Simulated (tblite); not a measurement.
Record of a relaxation.

Species: C₈H₁₁F₃.
Numbering: `[F:1][C:2]([F:3])([F:4])[CH2:5][C@@H:6]1[CH2:7][C@H:8]2[CH2:9][CH2:10][C@@H:11]12` (hydrogens: H12, H13 on C5; H14 on C6; H15, H16 on C7; H17 on C8; H18, H19 on C9; H20, H21 on C10; H22 on C11)

Computed with GFN2-xTB (tblite), gas phase: L-BFGS steps from a force-field or distance-geometry start until the largest atomic force falls under 0.01 eV/Å. 8 of its 85 geometries are shown.

Step 0: E = -1004.8762 eV, largest atomic force 1.120 eV/Å
```
atom  x, y, z in Å  |  force x, y, z in eV/Å
F1      2.145    1.690   -0.833    0.186   0.077   0.208
C2      2.658    0.658   -0.161    0.211  -0.547   0.344
F3      2.789    1.012    1.147    0.025   0.101  -0.729
F4      3.909    0.451   -0.638   -0.262   0.282   0.197
C5      1.824   -0.600   -0.295   -0.225  -0.195  -0.074
C6      0.422   -0.395    0.267   -0.006  -0.230  -0.310
C7     -0.539   -1.587    0.072   -0.284  -0.544   0.937
C8     -1.610   -0.621   -0.429    0.037  -0.588  -0.420
C9     -2.301    0.204    0.660   -0.732   0.313  -0.146
C10    -1.435    1.406    0.256    0.470   0.433   0.368
C11    -0.551    0.463   -0.575   -0.329   0.662   0.075
H12     2.316   -1.425    0.227    0.114   0.168   0.088
H13     1.770   -0.876   -1.351    0.031   0.155  -0.028
H14     0.486   -0.091    1.323   -0.046   0.071  -0.365
H15    -0.225   -2.302   -0.684    0.100   0.095  -0.012
H16    -0.792   -2.142    0.999    0.122   0.201  -0.481
H17    -2.187   -0.878   -1.323   -0.135  -0.224   0.434
H18    -2.148   -0.147    1.685    0.082  -0.004  -0.292
H19    -3.380    0.364    0.514    0.297  -0.125   0.042
H20    -1.956    2.147   -0.354    0.015  -0.201   0.048
H21    -0.938    1.937    1.079   -0.039  -0.107  -0.195
H22    -0.266    0.751   -1.586    0.369   0.206   0.309
```

Step 12: E = -1005.0242 eV, largest atomic force 0.046 eV/Å
```
atom  x, y, z in Å  |  force x, y, z in eV/Å
F1      2.163    1.693   -0.821    0.001   0.018  -0.010
C2      2.657    0.637   -0.160    0.018   0.018   0.003
F3      2.788    1.017    1.120   -0.009   0.003   0.016
F4      3.905    0.456   -0.627    0.013  -0.019  -0.004
C5      1.812   -0.610   -0.311    0.020  -0.003  -0.018
C6      0.409   -0.403    0.247    0.011  -0.012  -0.009
C7     -0.555   -1.596    0.098   -0.019  -0.003   0.010
C8     -1.620   -0.639   -0.440   -0.003   0.008  -0.002
C9     -2.320    0.214    0.637   -0.014   0.008  -0.005
C10    -1.424    1.411    0.270    0.016   0.007   0.013
C11    -0.562    0.475   -0.577    0.003  -0.001  -0.001
H12     2.322   -1.412    0.227   -0.005  -0.015   0.010
H13     1.784   -0.864   -1.372   -0.031   0.008  -0.033
H14     0.487   -0.061    1.281    0.003   0.009  -0.011
H15    -0.223   -2.297   -0.666    0.020   0.001   0.015
H16    -0.801   -2.149    1.002    0.001   0.028   0.030
H17    -2.247   -0.975   -1.261    0.027  -0.012  -0.002
H18    -2.152   -0.159    1.646   -0.029  -0.008  -0.005
H19    -3.386    0.370    0.494   -0.009  -0.003  -0.033
H20    -1.943    2.144   -0.344   -0.008   0.001   0.012
H21    -0.924    1.928    1.086    0.020  -0.024   0.034
H22    -0.182    0.838   -1.528   -0.026  -0.007  -0.009
```

Step 24: E = -1005.0395 eV, largest atomic force 0.069 eV/Å
```
atom  x, y, z in Å  |  force x, y, z in eV/Å
F1      2.216    1.700   -0.843   -0.001   0.005  -0.014
C2      2.674    0.631   -0.178    0.024  -0.002   0.024
F3      2.776    1.001    1.110   -0.004   0.003  -0.019
F4      3.933    0.432   -0.607   -0.031  -0.019  -0.028
C5      1.807   -0.598   -0.356    0.050   0.004  -0.001
C6      0.420   -0.379    0.235    0.049  -0.030   0.002
C7     -0.545   -1.576    0.148    0.038  -0.025   0.038
C8     -1.614   -0.653   -0.441    0.022  -0.023   0.009
C9     -2.360    0.202    0.598   -0.025   0.052   0.017
C10    -1.421    1.387    0.309    0.001   0.041  -0.009
C11    -0.574    0.476   -0.580    0.023   0.037   0.036
H12     2.310   -1.420    0.159    0.001  -0.023  -0.013
H13     1.753   -0.827   -1.422    0.005   0.019   0.007
H14     0.529   -0.007    1.256    0.005  -0.014  -0.005
H15    -0.205   -2.326   -0.564   -0.017   0.001   0.000
H16    -0.789   -2.065    1.090   -0.012   0.009  -0.012
H17    -2.204   -1.034   -1.269   -0.017   0.006  -0.028
H18    -2.289   -0.188    1.611   -0.017  -0.006   0.016
H19    -3.404    0.391    0.365   -0.031  -0.011  -0.005
H20    -1.906    2.188   -0.244   -0.024   0.004  -0.026
H21    -0.895    1.823    1.158   -0.059  -0.034   0.008
H22    -0.224    0.860   -1.533    0.021   0.006   0.001
```

Step 36: E = -1005.0463 eV, largest atomic force 0.046 eV/Å
```
atom  x, y, z in Å  |  force x, y, z in eV/Å
F1      2.248    1.694   -0.870    0.012   0.004   0.010
C2      2.695    0.624   -0.196   -0.008  -0.003  -0.026
F3      2.801    1.000    1.087   -0.011  -0.009  -0.002
F4      3.951    0.406   -0.624    0.006  -0.011  -0.034
C5      1.812   -0.595   -0.382   -0.011   0.000   0.015
C6      0.439   -0.373    0.246   -0.003   0.028  -0.004
C7     -0.537   -1.564    0.186    0.023   0.010  -0.001
C8     -1.602   -0.655   -0.436    0.024   0.010   0.007
C9     -2.399    0.198    0.568    0.001  -0.036  -0.020
C10    -1.440    1.379    0.335   -0.016  -0.007  -0.005
C11    -0.569    0.484   -0.551    0.003  -0.010  -0.010
H12     2.316   -1.438    0.096    0.003  -0.001   0.011
H13     1.740   -0.789   -1.454   -0.034  -0.002   0.025
H14     0.580   -0.002    1.264   -0.009  -0.006  -0.004
H15    -0.207   -2.343   -0.498    0.018  -0.015   0.009
H16    -0.791   -2.012    1.144   -0.016  -0.034   0.013
H17    -2.159   -1.051   -1.283    0.025   0.031   0.023
H18    -2.392   -0.188    1.585    0.001  -0.034  -0.015
H19    -3.428    0.386    0.273   -0.021   0.020  -0.006
H20    -1.893    2.200   -0.213   -0.024   0.020  -0.006
H21    -0.952    1.775    1.223    0.023   0.029   0.002
H22    -0.223    0.884   -1.500    0.015   0.018   0.019
```

Step 48: E = -1005.0525 eV, largest atomic force 0.046 eV/Å
```
atom  x, y, z in Å  |  force x, y, z in eV/Å
F1      2.281    1.693   -0.897   -0.022  -0.009  -0.007
C2      2.709    0.610   -0.234    0.030  -0.002   0.008
F3      2.852    0.984    1.048    0.017  -0.002  -0.007
F4      3.949    0.357   -0.690    0.016   0.005  -0.018
C5      1.798   -0.590   -0.391    0.006   0.000   0.007
C6      0.452   -0.355    0.284   -0.017  -0.012   0.005
C7     -0.524   -1.546    0.225   -0.020  -0.031   0.002
C8     -1.575   -0.650   -0.443    0.000  -0.004   0.012
C9     -2.428    0.181    0.530   -0.025   0.002   0.007
C10    -1.465    1.371    0.365   -0.026   0.000   0.007
C11    -0.554    0.504   -0.509   -0.023   0.027   0.000
H12     2.312   -1.443    0.056   -0.014  -0.003   0.031
H13     1.671   -0.777   -1.459    0.009   0.001   0.001
H14     0.616    0.011    1.299    0.010   0.014   0.005
H15    -0.175   -2.345   -0.425    0.013  -0.007  -0.029
H16    -0.805   -1.975    1.185   -0.018   0.024   0.005
H17    -2.087   -1.049   -1.316    0.023   0.005   0.014
H18    -2.487   -0.227    1.537    0.043  -0.014   0.006
H19    -3.439    0.377    0.181   -0.004   0.001  -0.024
H20    -1.911    2.198   -0.184    0.025   0.012   0.012
H21    -1.012    1.758    1.276   -0.013  -0.027  -0.017
H22    -0.190    0.932   -1.438   -0.009   0.020  -0.020
```

Step 60: E = -1005.0564 eV, largest atomic force 0.035 eV/Å
```
atom  x, y, z in Å  |  force x, y, z in eV/Å
F1      2.293    1.680   -0.920    0.012  -0.003   0.017
C2      2.731    0.595   -0.264   -0.019  -0.009  -0.011
F3      2.925    0.971    1.009    0.009   0.004  -0.007
F4      3.949    0.320   -0.765   -0.010   0.004  -0.004
C5      1.792   -0.588   -0.387   -0.004  -0.008  -0.002
C6      0.458   -0.329    0.306    0.013  -0.002  -0.006
C7     -0.517   -1.523    0.255    0.010   0.015  -0.013
C8     -1.554   -0.645   -0.457   -0.019   0.007   0.014
C9     -2.455    0.163    0.489   -0.009   0.011   0.017
C10    -1.492    1.361    0.394    0.017  -0.011  -0.015
C11    -0.552    0.527   -0.485    0.015  -0.031  -0.003
H12     2.291   -1.450    0.061    0.016   0.021   0.011
H13     1.641   -0.780   -1.451    0.019  -0.016   0.001
H14     0.643    0.042    1.317   -0.007   0.000  -0.009
H15    -0.150   -2.341   -0.363   -0.006   0.000  -0.001
H16    -0.826   -1.922    1.219    0.009   0.013  -0.008
H17    -2.022   -1.057   -1.347   -0.003   0.010  -0.001
H18    -2.549   -0.264    1.486   -0.009  -0.014   0.013
H19    -3.451    0.357    0.099   -0.006   0.020  -0.020
H20    -1.912    2.216   -0.130   -0.019  -0.006   0.012
H21    -1.063    1.701    1.334   -0.010  -0.002  -0.005
H22    -0.189    0.985   -1.402    0.002  -0.003   0.020
```

Step 72: E = -1005.0581 eV, largest atomic force 0.014 eV/Å
```
atom  x, y, z in Å  |  force x, y, z in eV/Å
F1      2.295    1.681   -0.923   -0.009   0.007   0.001
C2      2.739    0.590   -0.282    0.000   0.006   0.006
F3      2.966    0.961    0.988    0.006   0.010  -0.001
F4      3.944    0.310   -0.812   -0.009   0.002   0.000
C5      1.795   -0.589   -0.383    0.004  -0.004  -0.003
C6      0.462   -0.321    0.310   -0.001  -0.003   0.000
C7     -0.515   -1.513    0.264   -0.003  -0.002   0.002
C8     -1.550   -0.642   -0.461    0.007  -0.003   0.001
C9     -2.470    0.158    0.474    0.000  -0.007  -0.005
C10    -1.501    1.352    0.410    0.000  -0.001  -0.001
C11    -0.553    0.534   -0.476   -0.004   0.000   0.000
H12     2.297   -1.438    0.086    0.002  -0.011   0.000
H13     1.648   -0.805   -1.442   -0.006  -0.009  -0.009
H14     0.653    0.053    1.318   -0.007  -0.002   0.003
H15    -0.148   -2.340   -0.341    0.000   0.004   0.001
H16    -0.829   -1.896    1.233    0.000  -0.005  -0.005
H17    -2.002   -1.055   -1.359    0.008   0.001   0.009
H18    -2.594   -0.283    1.461   -0.002   0.004   0.005
H19    -3.454    0.363    0.057    0.001   0.005  -0.006
H20    -1.920    2.218   -0.098    0.011   0.009   0.002
H21    -1.082    1.673    1.362    0.001   0.000  -0.003
H22    -0.191    1.007   -1.385    0.001  -0.003   0.004
```

Step 84: E = -1005.0587 eV, largest atomic force 0.010 eV/Å
```
atom  x, y, z in Å  |  force x, y, z in eV/Å
F1      2.274    1.683   -0.921   -0.004  -0.002   0.001
C2      2.735    0.593   -0.290   -0.009  -0.001  -0.003
F3      2.982    0.964    0.976    0.003   0.002   0.000
F4      3.931    0.319   -0.843   -0.001   0.006   0.005
C5      1.796   -0.591   -0.377   -0.002  -0.005  -0.002
C6      0.464   -0.323    0.319    0.005   0.001  -0.002
C7     -0.515   -1.514    0.270    0.006   0.002   0.001
C8     -1.545   -0.643   -0.460   -0.002   0.003   0.001
C9     -2.475    0.161    0.462   -0.001   0.002   0.006
C10    -1.498    1.350    0.416   -0.006  -0.001   0.002
C11    -0.548    0.533   -0.469    0.007   0.004   0.003
H12     2.304   -1.436    0.094   -0.001   0.001   0.002
H13     1.642   -0.816   -1.434    0.000   0.000  -0.002
H14     0.655    0.051    1.327    0.001  -0.004  -0.003
H15    -0.147   -2.340   -0.335   -0.001  -0.004   0.004
H16    -0.831   -1.899    1.237   -0.007   0.005   0.004
H17    -1.989   -1.058   -1.361   -0.003   0.002  -0.008
H18    -2.621   -0.278    1.448   -0.004  -0.004  -0.005
H19    -3.448    0.374    0.026    0.003  -0.002   0.007
H20    -1.905    2.226   -0.084    0.006  -0.003   0.000
H21    -1.084    1.657    1.375    0.001  -0.003  -0.007
H22    -0.186    1.008   -1.376    0.007   0.001  -0.004
```

Q: Summarise the path.

A: The energy falls by 4.21 kcal/mol from step 0 to step 84; nine tenths of that is first reached at step 26. It falls at every step. The largest force goes from 1.120 to 0.010 eV/Å. Among the bonds C7–H16 changes most, from 1.109 to 1.088 Å; the atoms move by 0.278 Å rms after alignment.

Q: Follow the three bonds and two angles with the largest change from start to end.

A: 
| step | E above end (kcal/mol) | largest force (eV/Å) | C7–H16 (Å) | C2–F3 (Å) | C8–C11 (Å) | C8–C11–H22 (°) | C11–C8–H17 (°) |
| --- | --- | --- | --- | --- | --- | --- | --- |
| 0 | 4.21 | 1.120 | 1.109 | 1.362 | 1.523 | 117.3 | 117.1 |
| 4 | 1.47 | 0.275 | 1.085 | 1.338 | 1.534 | 119.8 | 119.6 |
| 7 | 0.94 | 0.127 | 1.091 | 1.345 | 1.538 | 123.0 | 122.5 |
| 11 | 0.80 | 0.056 | 1.088 | 1.342 | 1.542 | 123.9 | 123.4 |
| 15 | 0.74 | 0.078 | 1.089 | 1.343 | 1.541 | 124.1 | 124.0 |
| 18 | 0.66 | 0.083 | 1.087 | 1.342 | 1.543 | 123.7 | 124.1 |
| 22 | 0.49 | 0.080 | 1.089 | 1.343 | 1.542 | 123.7 | 123.7 |
| 26 | 0.41 | 0.052 | 1.088 | 1.343 | 1.541 | 123.6 | 123.6 |
| 29 | 0.38 | 0.062 | 1.089 | 1.342 | 1.542 | 123.6 | 123.4 |
| 33 | 0.32 | 0.066 | 1.088 | 1.343 | 1.541 | 123.7 | 123.6 |
| 37 | 0.27 | 0.071 | 1.088 | 1.342 | 1.543 | 123.3 | 123.6 |
| 40 | 0.23 | 0.063 | 1.089 | 1.343 | 1.541 | 123.6 | 123.5 |
| 44 | 0.19 | 0.046 | 1.088 | 1.342 | 1.542 | 123.5 | 123.4 |
| 47 | 0.15 | 0.045 | 1.088 | 1.342 | 1.543 | 123.6 | 123.5 |
| 51 | 0.11 | 0.046 | 1.089 | 1.342 | 1.542 | 123.8 | 123.3 |
| 55 | 0.08 | 0.048 | 1.088 | 1.342 | 1.542 | 123.7 | 123.3 |
| 58 | 0.06 | 0.039 | 1.088 | 1.342 | 1.542 | 123.7 | 123.5 |
| 62 | 0.04 | 0.045 | 1.089 | 1.342 | 1.543 | 123.6 | 123.4 |
| 66 | 0.02 | 0.018 | 1.088 | 1.342 | 1.542 | 123.8 | 123.3 |
| 69 | 0.02 | 0.017 | 1.088 | 1.342 | 1.542 | 123.7 | 123.4 |
| 73 | 0.01 | 0.014 | 1.088 | 1.342 | 1.542 | 123.7 | 123.4 |
| 77 | 0.01 | 0.018 | 1.088 | 1.342 | 1.542 | 123.6 | 123.4 |
| 80 | 0.00 | 0.018 | 1.088 | 1.342 | 1.542 | 123.6 | 123.4 |
| 84 | 0.00 | 0.010 | 1.088 | 1.342 | 1.542 | 123.6 | 123.4 |

The cost below is that of the whole relaxation. Time: 0.69 s of wall time. Hardware: Arm Neoverse V1, one thread, on a shared host.
